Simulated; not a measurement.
System: C₂H₅O₂Si (charge 0, doublet). SMILES: [CH2]C(=O)O[SiH3]
Geometry: optimised at B3LYP-D3(BJ)/def2-TZVP.

Quantity: size of the dipole moment, in D. Conventions: 6-31G* and kin with 6d, 5d where marked; UHF or UKS for open shells; no spin-orbit coupling; dispersion terms only where a functional's name holds one; non-relativistic. First-principles rows: single points at B3LYP-D3(BJ) geometries.

```tsv
level	program	size of the dipole moment (D)
SVWN5/6-31G*	unnamed code	1.69
PBE/3-21G	unnamed code	1.40
B3LYP/STO-3G	unnamed code	1.08
B3LYP/6-31G*	unnamed code	1.75
B3LYP/6-31G**	unnamed code	1.75
B3LYP/def2-SVP	unnamed code	1.72
```

No value to compare with is used here. The 6 habitual levels span 1.08 (B3LYP/STO-3G) to 1.75 D (B3LYP/6-31G*).

The levels are drawn from those run, B3LYP/6-31G* more often than the rest, none by its result; left out are runs that failed, that the program found above a lower state of the same kind, or whose <S^2> lies over 0.5 above the pure value.
